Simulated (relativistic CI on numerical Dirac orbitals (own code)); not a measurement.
## Level scheme of Am37+

Method of calculation: Dirac-Coulomb-Breit CI, KLI orbitals optimised for each configuration, model QED (radiative potential, 1s self-energy scaled to tabulated hydrogen-like ionisation energies), unscaled Slater integrals (own radial code, finite nucleus).

CI space (outside the closed core [Ar] 3d10): 4s2 4p6 4d10 4f12, 4s2 4p6 4d9 4f13, 4s2 4p6 4d10 4f11 5s, 4s2 4p6 4d8 4f14, 4s2 4p6 4d10 4f10 5s2, 4s2 4p6 4d10 4f11 5p, 4s2 4p6 4d10 4f10 5s 5p, 4s2 4p5 4d10 4f13, 4s2 4p6 4d10 4f11 5d, 4s2 4p6 4d10 4f10 5p2, 4s2 4p6 4d10 4f10 5s 5d, 4s2 4p6 4d9 4f12 5s, 4s2 4p6 4d9 4f11 5s2, 4s 4p6 4d10 4f13, 4s2 4p6 4d10 4f11 5f, 4s2 4p4 4d10 4f14, 4s2 4p6 4d8 4f13 5s, 4s2 4p6 4d9 4f12 5p, 4s2 4p6 4d10 4f11 6s, 4s2 4p6 4d10 4f11 5g, 4s2 4p6 4d10 4f11 6p, 4s2 4p5 4d9 4f14, 4s2 4p6 4d10 4f11 6d, 4s2 4p6 4d8 4f13 5d, 4s2 4p5 4d10 4f12 5s, 4p6 4d10 4f14, 4s2 4p6 4d10 4f11 7s, 4s 4p6 4d9 4f14, 4s2 4p4 4d10 4f13 5s, 4s 4p6 4d10 4f12 5s, 4s 4p5 4d10 4f14, 4s 4p5 4d10 4f13 5s, 4s 4p6 4d10 4f12 6s. Levels of other configurations are missing.

The lowest level is 4s2 4p6 4d10 4f12 3H_6, with 95 % of that term; Hund's rules for 4s2 4p6 4d10 4f12 give 3H with J = 6, in agreement.

| No. | Configuration | Term | J | E (cm⁻¹) | % | Next component (%) | jj configuration (%) |
| --- | --- | --- | --- | --- | --- | --- | --- |
| 1 | 4s2 4p6 4d10 4f12 | 3H | 6 | 0 | 95 | 5 1I | 4f7/2^6 (97) |
| 2 | 4s2 4p6 4d10 4f12 | 3F | 4 | 13123 | 60 | 36 1G | 4f7/2^6 (100) |
| 3 | 4s2 4p6 4d10 4f12 | 1D | 2 | 60418 | 53 | 24 3F | 4f7/2^6 (96) |
| 4 | 4s2 4p6 4d10 4f12 | 3H | 5 | 109603 | 100 |  | 4f5/2^5 4f7/2^7 (100) |
| 5 | 4s2 4p6 4d10 4f12 | 3F | 4 | 125258 | 36 | 36 1G | 4f5/2^5 4f7/2^7 (99) |
| 6 | 4s2 4p6 4d10 4f12 | 3F | 3 | 129645 | 100 |  | 4f5/2^5 4f7/2^7 (100) |
| 7 | 4s2 4p6 4d10 4f12 | 3P | 0 | 136530 | 66 | 34 1S | 4f7/2^6 (94) |
| 8 | 4s2 4p6 4d10 4f12 | 3P | 2 | 172709 | 57 | 42 3F | 4f5/2^5 4f7/2^7 (91) |
| 9 | 4s2 4p6 4d10 4f12 | 1I | 6 | 187317 | 95 | 5 3H | 4f5/2^5 4f7/2^7 (97) |
| 10 | 4s2 4p6 4d10 4f12 | 3P | 1 | 202675 | 100 |  | 4f5/2^5 4f7/2^7 (100) |
| 11 | 4s2 4p6 4d10 4f12 | 3H | 4 | 232368 | 68 | 28 1G | 4f5/2^4 4f7/2^8 (99) |
| 12 | 4s2 4p6 4d10 4f12 | 1D | 2 | 276514 | 47 | 33 3F | 4f5/2^4 4f7/2^8 (94) |
| 13 | 4s2 4p6 4d10 4f12 | 1S | 0 | 380830 | 66 | 34 3P | 4f5/2^4 4f7/2^8 (94) |
| 14 | 4f11(4I°) 5s | 5I° | 8 | 1829647 | 83 | 16 3K° | 4f7/2^5 5s (93) |
| 15 | 4f11(4I°) 5s | 3I° | 7 | 1847647 | 56 | 25 5I° | 4f7/2^5 5s (94) |
| 16 | 4f11(2G°) 5s | 3G° | 5 | 1870266 | 44 | 39 5F° | 4f7/2^5 5s (98) |
| 17 | 4f11(2G°) 5s | 3G° | 4 | 1879980 | 24 | 23 3F° | 4f7/2^5 5s (98) |
| 18 | 4f11(2H°) 5s | 3H° | 6 | 1883044 | 51 | 37 5G° | 4f7/2^5 5s (93) |
| 19 | 4f11(2H°) 5s | 3H° | 5 | 1893570 | 27 | 27 1H° | 4f7/2^5 5s (91) |
| 20 | 4f11(2P°) 5s | 3P° | 2 | 1894696 | 39 | 21 3D° | 4f7/2^5 5s (97) |
| 21 | 4f11(2D°) 5s | 3D° | 1 | 1900043 | 40 | 22 1P° | 4f7/2^5 5s (98) |
| 22 | 4f11(2D°) 5s | 3D° | 3 | 1936294 | 59 | 16 5F° | 4f7/2^5 5s (89) |
| 23 | 4f11(4I°) 5s | 5I° | 7 | 1941416 | 69 | 26 3I° | 4f5/2^5 4f7/2^6 5s (96) |
| 24 | 4f11(2D°) 5s | 3D° | 2 | 1942344 | 33 | 30 1D° | 4f7/2^5 5s (88) |
| 25 | 4f11(4I°) 5s | 5I° | 6 | 1947666 | 54 | 38 3I° | 4f5/2^5 4f7/2^6 5s (96) |
| 26 | 4f11(2F°) 5s | 3F° | 4 | 1957226 | 42 | 18 5D° | 4f7/2^5 5s (85) |
| 27 | 4f11(2F°) 5s | 3F° | 3 | 1965542 | 27 | 22 1F° | 4f7/2^5 5s (86) |
| 28 | 4f11(4F°) 5s | 5F° | 5 | 1976390 | 36 | 23 3H° | 4f5/2^5 4f7/2^6 5s (96) |
| 29 | 4f11(2H°) 5s | 3H° | 4 | 1976708 | 31 | 22 5I° | 4f5/2^5 4f7/2^6 5s (95) |
| 30 | 4f11(4G°) 5s | 5G° | 6 | 1984490 | 42 | 26 3H° | 4f5/2^5 4f7/2^6 5s (94) |
| 31 | 4f11(4F°) 5s | 5F° | 4 | 1991687 | 30 | 28 3F° | 4f5/2^5 4f7/2^6 5s (96) |
| 32 | 4f11(4S°) 5s | 5S° | 2 | 1992281 | 49 | 21 3D° | 4f5/2^5 4f7/2^6 5s (95) |
| 33 | 4f11(4G°) 5s | 5G° | 5 | 1992758 | 30 | 18 1H° | 4f5/2^5 4f7/2^6 5s (90) |
| 34 | 4f11(2G°) 5s | 3G° | 3 | 1993183 | 34 | 31 5F° | 4f5/2^5 4f7/2^6 5s (97) |
| 35 | 4f11(2K°) 5s | 3K° | 8 | 1997571 | 66 | 16 5I° | 4f5/2^5 4f7/2^6 5s (89) |
| 36 | 4f11(4S°) 5s | 3S° | 1 | 2001167 | 44 | 29 5F° | 4f5/2^5 4f7/2^6 5s (98) |
| 37 | 4f11(2K°) 5s | 3K° | 7 | 2004300 | 37 | 24 1K° | 4f5/2^5 4f7/2^6 5s (92) |
| 38 | 4f11(4G°) 5s | 5G° | 5 | 2009440 | 39 | 34 3G° | 4f5/2^5 4f7/2^6 5s (92) |
| 39 | 4f11(4G°) 5s | 3G° | 4 | 2018158 | 34 | 31 5G° | 4f5/2^5 4f7/2^6 5s (94) |
| 40 | 4f11(2D°) 5s | 3D° | 3 | 2019451 | 48 | 23 3F° | 4f5/2^5 4f7/2^6 5s (94) |
| 41 | 4f11(2P°) 5s | 3P° | 0 | 2024295 | 79 | 20 5D° | 4f5/2^5 4f7/2^6 5s (99) |
| 42 | 4f11(2D°) 5s | 1D° | 2 | 2025501 | 34 | 22 3D° | 4f5/2^5 4f7/2^6 5s (91) |
| 43 | 4f11(2P°) 5s | 3P° | 1 | 2029960 | 50 | 26 1P° | 4f5/2^5 4f7/2^6 5s (98) |
| 44 | 4f11(2I°) 5s | 3I° | 6 | 2035650 | 47 | 34 3K° | 4f5/2^5 4f7/2^6 5s (95) |
| 45 | 4f11(2I°) 5s | 3I° | 7 | 2035842 | 63 | 22 1K° | 4f5/2^5 4f7/2^6 5s (98) |
| 46 | 4f11(4D°) 5s | 5D° | 4 | 2044877 | 62 | 17 3G° | 4f5/2^5 4f7/2^6 5s (93) |
| 47 | 4f11(2I°) 5s | 3I° | 5 | 2045002 | 47 | 25 3H° | 4f5/2^5 4f7/2^6 5s (93) |
| 48 | 4f11(4D°) 5s | 5D° | 2 | 2045201 | 30 | 25 3F° | 4f5/2^5 4f7/2^6 5s (95) |
| 49 | 4f11(2H°) 5s | 3H° | 6 | 2045405 | 40 | 39 1I° | 4f5/2^5 4f7/2^6 5s (94) |
| 50 | 4f11(2D°) 5s | 3D° | 1 | 2048019 | 56 | 14 5D° | 4f5/2^5 4f7/2^6 5s (92) |
| 51 | 4f11(2L°) 5s | 3L° | 9 | 2048913 | 100 |  | 4f5/2^5 4f7/2^6 5s (100) |
| 52 | 4f11(4D°) 5s | 3D° | 2 | 2050660 | 31 | 18 5G° | 4f5/2^5 4f7/2^6 5s (89) |
| 53 | 4f11(4G°) 5s | 3G° | 3 | 2053959 | 22 | 18 1F° | 4f5/2^5 4f7/2^6 5s (94) |
| 54 | 4f11(2L°) 5s | 3L° | 8 | 2055774 | 50 | 49 1L° | 4f5/2^5 4f7/2^6 5s (99) |
| 55 | 4f11(4D°) 5s | 3D° | 3 | 2060146 | 57 | 13 3G° | 4f5/2^5 4f7/2^6 5s (86) |
| 56 | 4f11(4I°) 5s | 3I° | 6 | 2072194 | 34 | 30 5I° | 4f5/2^4 4f7/2^7 5s (94) |
| 57 | 4f11(4I°) 5s | 5I° | 5 | 2072700 | 44 | 16 3G° | 4f5/2^4 4f7/2^7 5s (85) |
| 58 | 4f11(2H°) 5s | 3H° | 4 | 2080216 | 41 | 21 5I° | 4f5/2^5 4f7/2^6 5s (59) |
| 59 | 4f11(2H°) 5s | 3H° | 5 | 2084831 | 27 | 22 1H° | 4f5/2^5 4f7/2^6 5s (67) |
| 60 | 4f11(2H°) 5s | 3H° | 4 | 2094342 | 30 | 23 3G° | 4f5/2^4 4f7/2^7 5s (61) |
| 61 | 4f11(2G°) 5s | 3G° | 5 | 2097486 | 36 | 25 3I° | 4f5/2^4 4f7/2^7 5s (73) |
| 62 | 4f11(2G°) 5s | 3G° | 3 | 2108279 | 53 | 22 5G° | 4f5/2^4 4f7/2^7 5s (72) |
| 63 | 4f11(2G°) 5s | 3G° | 4 | 2114056 | 43 | 32 1G° | 4f5/2^4 4f7/2^7 5s (64) |
| 64 | 4f11(4F°) 5s | 5F° | 2 | 2117936 | 32 | 23 3D° | 4f5/2^4 4f7/2^7 5s (92) |
| 65 | 4f11(2D°) 5s | 3D° | 3 | 2122234 | 29 | 27 3F° | 4f5/2^4 4f7/2^7 5s (84) |
| 66 | 4f11(4F°) 5s | 5F° | 1 | 2125040 | 30 | 18 3S° | 4f5/2^4 4f7/2^7 5s (93) |
| 67 | 4f11(4F°) 5s | 3F° | 2 | 2126508 | 31 | 26 3P° | 4f5/2^4 4f7/2^7 5s (96) |
| 68 | 4f11(2K°) 5s | 3K° | 6 | 2131712 | 52 | 25 3I° | 4f5/2^4 4f7/2^7 5s (93) |
| 69 | 4f11(2I°) 5s | 3I° | 7 | 2131866 | 37 | 32 3K° | 4f5/2^4 4f7/2^7 5s (95) |
| 70 | 4f11(2G°) 5s | 3G° | 3 | 2140682 | 74 | 13 5G° | 4f5/2^5 4f7/2^6 5s (53) |

Energies count from the lowest computed level; ° marks odd parity. Percentages are summed over parent terms; the parents shown are those of the largest component, closed shells are left out there. Filled j subshells are mostly left out of the jj labels.

The mean weight of the leading LS term, summed over parents, in these 70 levels is 50 %, and that of the leading jj configuration (from the same eigenvectors) 91 %, so the LS labels are nominal.

At this charge energies of transitions that change n are usually good to better than 1 %, and those within a shell (Δn = 0) to a few per cent. Terms inside the open d or f shell come out too wide with unscaled integrals, by 10 to 20 % near the neutral atom and by less at high charge.

LS names give the leading component of a level, which can be under half, so a name can repeat, a term be missing and a line seem to break the LS rules.

The calculation behind this took 11 s on one thread (processor not recorded).
